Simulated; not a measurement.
Born–Oppenheimer molecular dynamics of CH6BClSSi (11 atoms, charge 0, multiplicity 1). It starts from a relaxed structure.

The calculation used RKS PBE0-D4/STO-3G.

* ensemble: NVT, Langevin thermostat
* time step: 0.5 fs
* steps asked: 250
* set temperature: 50 K
* friction: 0.05 /fs
* masses: H 2.014 u
* seed: 396671

Frames 5 fs apart, positions in Å, forces in eV/Å.

Velocities at 15.0 fs (Å/ps):

```
S -2.06 -0.09 -1.20
Si 0.38 -0.57 0.73
B 1.21 0.15 -2.01
C 0.14 -2.68 0.73
Cl 0.61 -0.97 0.57
H -1.20 5.65 5.07
H 3.83 -2.79 3.03
H -2.14 -2.33 2.75
H -5.88 7.49 -4.16
H 1.74 8.03 2.67
H 2.35 -1.06 1.33
```

```xyz
11
Properties=species:S:1:pos:R:3:forces:R:3 time_fs=15.0 energy_less_start_eV=0.034 T=37
S -2.178 0.957 0.573 0.09 0.26 0.10
Si -1.131 -0.097 -0.939 0.53 0.09 -0.31
B 0.727 -0.553 -0.437 -0.15 0.00 0.16
C 1.182 -0.510 1.071 -0.64 -0.01 -0.38
Cl 1.752 1.153 0.443 0.11 0.60 -0.16
H -1.309 2.007 0.579 -0.17 -0.24 -0.02
H -1.114 0.641 -2.192 -0.08 0.00 0.16
H -1.867 -1.307 -1.199 -0.08 -0.12 0.07
H 1.490 -0.950 -1.233 -0.03 -0.10 0.11
H 2.079 -1.022 1.430 0.12 -0.27 0.24
H 0.421 -0.289 1.845 0.31 -0.22 0.03
11
Properties=species:S:1:pos:R:3:forces:R:3 time_fs=20.0 energy_less_start_eV=0.044 T=35
S -2.187 0.960 0.575 0.21 0.24 -0.01
Si -1.125 -0.100 -0.938 -0.01 -0.20 0.00
B 0.722 -0.551 -0.442 -0.19 0.07 0.58
C 1.175 -0.520 1.070 0.64 -0.37 -0.56
Cl 1.756 1.147 0.446 -0.03 0.57 -0.13
H -1.328 2.022 0.603 -0.20 -0.36 -0.08
H -1.101 0.633 -2.181 -0.12 0.12 -0.10
H -1.881 -1.324 -1.185 0.19 0.28 0.11
H 1.475 -0.929 -1.241 0.23 -0.25 -0.10
H 2.094 -1.009 1.448 -0.35 -0.15 -0.13
H 0.450 -0.321 1.857 -0.37 0.05 0.43
11
Properties=species:S:1:pos:R:3:forces:R:3 time_fs=25.0 energy_less_start_eV=0.044 T=30
S -2.194 0.964 0.579 0.12 -0.16 -0.19
Si -1.124 -0.106 -0.936 -0.31 0.36 0.30
B 0.708 -0.543 -0.440 0.76 -0.37 0.09
C 1.179 -0.538 1.062 -0.49 0.30 0.41
Cl 1.758 1.145 0.450 -0.09 0.40 -0.11
H -1.332 2.008 0.602 0.03 -0.03 -0.04
H -1.115 0.626 -2.175 -0.09 0.15 -0.20
H -1.883 -1.310 -1.165 0.00 -0.14 0.00
H 1.484 -0.934 -1.244 -0.32 0.03 0.34
H 2.089 -1.017 1.443 0.10 -0.40 -0.12
H 0.459 -0.331 1.892 0.29 -0.15 -0.49
11
Properties=species:S:1:pos:R:3:forces:R:3 time_fs=30.0 energy_less_start_eV=0.030 T=49
S -2.201 0.969 0.584 0.25 -0.28 -0.32
Si -1.125 -0.106 -0.932 -0.31 0.85 0.01
B 0.711 -0.544 -0.439 -0.08 0.00 0.65
C 1.182 -0.550 1.058 0.11 0.20 -0.04
Cl 1.754 1.151 0.456 -0.09 0.07 -0.04
H -1.317 1.989 0.580 0.04 0.13 0.06
H -1.132 0.649 -2.182 -0.05 -0.17 0.25
H -1.889 -1.298 -1.150 -0.10 -0.37 -0.09
H 1.457 -0.943 -1.220 0.39 -0.26 -0.39
H 2.087 -1.061 1.422 0.01 -0.17 -0.15
H 0.478 -0.351 1.879 -0.17 -0.01 0.07
11
Properties=species:S:1:pos:R:3:forces:R:3 time_fs=35.0 energy_less_start_eV=0.024 T=55
S -2.204 0.975 0.585 0.64 0.15 -0.32
Si -1.131 -0.102 -0.925 -0.46 0.10 0.06
B 0.710 -0.549 -0.429 -0.15 -0.04 -0.09
C 1.184 -0.561 1.052 0.60 -0.10 0.25
Cl 1.749 1.151 0.462 -0.02 -0.07 0.00
H -1.285 1.986 0.561 -0.36 -0.20 0.13
H -1.144 0.647 -2.169 -0.04 -0.08 0.08
H -1.895 -1.320 -1.142 0.19 0.13 -0.01
H 1.458 -0.957 -1.225 0.12 -0.09 -0.10
H 2.092 -1.117 1.385 -0.44 0.29 -0.15
H 0.480 -0.360 1.872 -0.09 -0.08 0.15
11
Properties=species:S:1:pos:R:3:forces:R:3 time_fs=40.0 energy_less_start_eV=0.041 T=53
S -2.204 0.984 0.582 0.10 -0.19 -0.13
Si -1.145 -0.099 -0.917 0.01 -0.44 0.44
B 0.707 -0.552 -0.425 0.24 -0.28 -0.42
C 1.201 -0.562 1.057 -1.37 0.55 0.11
Cl 1.741 1.149 0.467 0.15 -0.05 0.01
H -1.294 1.978 0.564 0.04 0.22 0.10
H -1.156 0.624 -2.152 -0.07 0.21 -0.42
H -1.881 -1.337 -1.117 0.10 0.18 -0.02
H 1.474 -0.987 -1.221 -0.38 0.23 0.28
H 2.063 -1.140 1.367 0.72 -0.21 0.29
H 0.470 -0.365 1.875 0.45 -0.21 -0.25
11
Properties=species:S:1:pos:R:3:forces:R:3 time_fs=45.0 energy_less_start_eV=0.045 T=46
S -2.206 0.992 0.580 -0.19 -0.28 0.03
Si -1.159 -0.100 -0.910 0.70 0.03 -0.09
B 0.713 -0.564 -0.428 -0.82 0.29 0.63
C 1.196 -0.560 1.069 0.54 -0.54 -0.80
Cl 1.736 1.147 0.476 0.16 -0.07 0.01
H -1.311 1.992 0.581 0.21 0.29 0.03
H -1.183 0.613 -2.176 -0.05 -0.07 0.09
H -1.859 -1.343 -1.098 -0.19 -0.12 -0.03
H 1.442 -1.005 -1.203 0.41 -0.15 -0.45
H 2.083 -1.159 1.385 -0.37 0.55 -0.08
H 0.481 -0.382 1.864 -0.39 0.07 0.67
11
Properties=species:S:1:pos:R:3:forces:R:3 time_fs=50.0 energy_less_start_eV=0.036 T=41
S -2.210 0.997 0.582 -0.05 0.00 0.09
Si -1.164 -0.102 -0.903 0.51 -0.30 -0.59
B 0.712 -0.577 -0.414 -0.60 0.01 -0.41
C 1.190 -0.565 1.072 -0.40 0.14 0.19
Cl 1.735 1.145 0.484 0.07 -0.06 -0.04
H -1.322 2.021 0.602 0.00 -0.07 -0.05
H -1.205 0.591 -2.200 0.03 -0.19 0.51
H -1.877 -1.361 -1.109 0.09 0.37 0.16
H 1.431 -1.036 -1.229 -0.05 0.19 0.25
H 2.085 -1.111 1.401 0.10 0.00 0.07
H 0.462 -0.386 1.892 0.29 -0.10 -0.19
11
Properties=species:S:1:pos:R:3:forces:R:3 time_fs=55.0 energy_less_start_eV=0.030 T=54
S -2.213 0.998 0.585 -0.12 -0.14 0.00
Si -1.168 -0.110 -0.901 0.56 -0.32 0.51
B 0.697 -0.587 -0.407 -0.36 -0.07 -0.38
C 1.179 -0.562 1.079 0.17 0.12 -0.04
Cl 1.737 1.143 0.488 -0.05 -0.01 -0.10
H -1.341 2.029 0.609 0.12 0.01 -0.08
H -1.192 0.541 -2.171 -0.01 0.39 -0.46
H -1.897 -1.340 -1.099 -0.09 -0.06 0.12
H 1.418 -1.047 -1.223 -0.10 0.21 0.33
H 2.093 -1.078 1.411 -0.07 -0.11 0.02
H 0.469 -0.382 1.900 -0.04 -0.03 0.10
11
Properties=species:S:1:pos:R:3:forces:R:3 time_fs=60.0 energy_less_start_eV=0.033 T=56
S -2.221 0.994 0.588 0.11 0.02 -0.04
Si -1.172 -0.122 -0.896 0.36 0.28 0.59
B 0.670 -0.597 -0.413 -0.15 0.12 0.56
C 1.161 -0.557 1.082 0.66 -0.15 -0.29
Cl 1.735 1.140 0.489 -0.13 -0.01 -0.13
H -1.334 2.022 0.619 -0.04 -0.16 -0.07
H -1.178 0.539 -2.157 -0.06 0.39 -0.55
H -1.914 -1.324 -1.078 -0.31 -0.51 -0.01
H 1.406 -1.038 -1.198 0.20 -0.06 -0.15
H 2.087 -1.079 1.407 -0.43 0.05 -0.10
H 0.469 -0.375 1.911 -0.20 0.01 0.20
11
Properties=species:S:1:pos:R:3:forces:R:3 time_fs=65.0 energy_less_start_eV=0.039 T=58
S -2.230 0.986 0.593 0.28 0.26 0.00
Si -1.180 -0.129 -0.888 -0.37 0.43 -0.70
B 0.645 -0.599 -0.409 0.45 -0.07 0.33
C 1.150 -0.553 1.080 -0.93 0.56 -0.26
Cl 1.733 1.141 0.486 -0.09 -0.12 -0.08
H -1.332 2.015 0.630 -0.22 -0.34 -0.07
H -1.183 0.569 -2.189 -0.08 -0.29 0.59
H -1.951 -1.346 -1.057 0.09 0.07 -0.01
H 1.397 -1.038 -1.200 -0.11 0.08 0.13
H 2.034 -1.102 1.369 0.70 -0.44 0.38
H 0.452 -0.359 1.924 0.27 -0.15 -0.31
11
Properties=species:S:1:pos:R:3:forces:R:3 time_fs=70.0 energy_less_start_eV=0.055 T=49
S -2.233 0.983 0.597 -0.20 -0.26 -0.01
Si -1.187 -0.130 -0.884 -0.76 0.02 -0.48
B 0.629 -0.597 -0.398 0.36 -0.14 -0.58
C 1.129 -0.534 1.066 1.30 -0.98 0.07
Cl 1.732 1.142 0.483 -0.03 0.01 -0.03
H -1.330 1.976 0.637 0.25 0.25 -0.01
H -1.198 0.571 -2.169 -0.06 -0.20 0.32
H -1.970 -1.359 -1.043 0.31 0.38 -0.01
H 1.369 -1.034 -1.212 -0.19 0.13 0.37
H 2.018 -1.147 1.364 -0.50 0.57 -0.11
H 0.457 -0.374 1.904 -0.48 0.22 0.47
```

Of the whole run (125 fs, mean temperature of the second half 49 K): A run of 0.12 ps of so small a system gives no equilibrium averages. Limits of this set-up: minimal basis.

The run took 6.3 min on 1 thread of Arm Neoverse V2, on a shared host, peak memory 0.098 GiB.
